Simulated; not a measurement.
Results of a calculation; reference values are marked as such.
All-electron atom: the curium ion Cm3+ in [Hg] 5f7 6p5 7p1 (not the ground configuration).

Code: a radial shooting solver on a logarithmic mesh with Libxc functionals. Model: Dirac Kohn-Sham, LDA (Slater exchange, Perdew-Wang correlation), spin-unpolarised, spherical densities, point nucleus; open shells fill j = l - 1/2 first.

Energy parts (eV):
| part | energy |
|---|---|
| total | -853036.86 |
| kinetic | 1073961.87 |
| electron-nucleus | -2226531.04 |
| Hartree | 313192.94 |
| exchange-correlation | -13660.63 |

Orbitals (lengths in bohr, moments of r in powers of bohr; <r^-3> diverges for s and p1/2; r(max) is where P^2 peaks; r(90%) holds 90 % of the orbital's charge):
orbital,occ.,eigenvalue (eV),<1/r>,r(90%),<r^-3>,r(max)
1s1/2,2,-128578.0,133.3,0.0238,-,0.007491
2s1/2,2,-24435.03,33.99,0.0839,-,0.04541
2p1/2,2,-23591.51,33.84,0.0724,-,0.03201
2p3/2,4,-18851.77,23.94,0.0868,41270,0.04149
3s1/2,2,-6275.163,12.29,0.204,-,0.1285
3p1/2,2,-5892.521,12.17,0.196,-,0.1187
3p3/2,4,-4788.179,9.542,0.223,10420,0.1374
3d3/2,4,-4193.781,9.449,0.199,1865,0.1052
3d5/2,6,-3975.401,8.945,0.206,1398,0.1101
4s1/2,2,-1661.282,5.270,0.428,-,0.2854
4p1/2,2,-1487.069,5.153,0.430,-,0.2809
4p3/2,4,-1192.696,4.247,0.482,2816,0.3169
4d3/2,4,-918.9282,4.074,0.487,477.4,0.3039
4d5/2,6,-865.6530,3.896,0.502,347.7,0.3140
4f5/2,6,-504.7899,3.647,0.502,88.19,0.2640
4f7/2,8,-490.4032,3.580,0.509,82.06,0.2684
5s1/2,2,-401.1350,2.373,0.865,-,0.5857
5p1/2,2,-331.2425,2.259,0.903,-,0.6000
5p3/2,4,-257.4903,1.916,1.02,701.9,0.6732
5d3/2,4,-155.7551,1.696,1.15,100.4,0.7193
5d5/2,6,-144.7716,1.627,1.19,71.85,0.7428
6s1/2,2,-84.6755,1.006,1.89,-,1.231
6p1/2,2,-63.6584,0.9002,2.11,-,1.332
6p3/2,3,-50.9947,0.7627,2.42,116.2,1.524
5f5/2,6,-36.1111,1.128,1.85,9.368,0.9106
5f7/2,1,-34.6588,1.099,1.90,8.496,0.9285
7p1/2,1,-20.5579,0.3717,4.82,-,3.186
7p3/2,0,-18.1855,0.3329,5.33,23.19,3.588

The highest occupied level is 7p1/2 at -20.558 eV. The density falls to 0.001 e/bohr^3 at r = 4.33 bohr.

Run on one thread of a shared host, so times are rough (Arm Neoverse N1): 0.3 s of CPU time, 0.3 s wall, 15 iterations on 2585 mesh points.
